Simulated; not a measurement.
Results at the PBE0-D4/def2-TZVP geometry: HOMO–LUMO gap (PBE0/def2-TZVPP) 7.54 eV; LUMO energy (PBE/def2-TZVPP) -2.09 eV; HOMO energy (B3LYP/def2-TZVPP) -8.46 eV.

Each molecule was computed in one conformer, which needn't be the lowest.

Problem. Which molecule gave them?
A. `C[O][Ga]([NH2])[Cl]`
B. `C[N](C)[Ga]([OH])[F]`
C. `[OH][Ga]([OH])[O][SiH3]`
D. `CC[O][Ga]([F])[Cl]`

Solution. C. The others give `C[O][Ga]([NH2])[Cl]`: 7.05, -1.56, -7.42; `C[N](C)[Ga]([OH])[F]`: 5.97, -1.62, -6.44; `CC[O][Ga]([F])[Cl]`: 7.10, -2.42, -8.31.

B3LYP here is the variant with VWN-RPA as its local correlation; programs differ in this.

Wall time of a run on species here: PBE0-D4/def2-TZVP vibrational analysis, 2 min. It ran on one NVIDIA H100 GPU, with 2 threads of AMD EPYC 7R13. Shared host and GPU; development build.
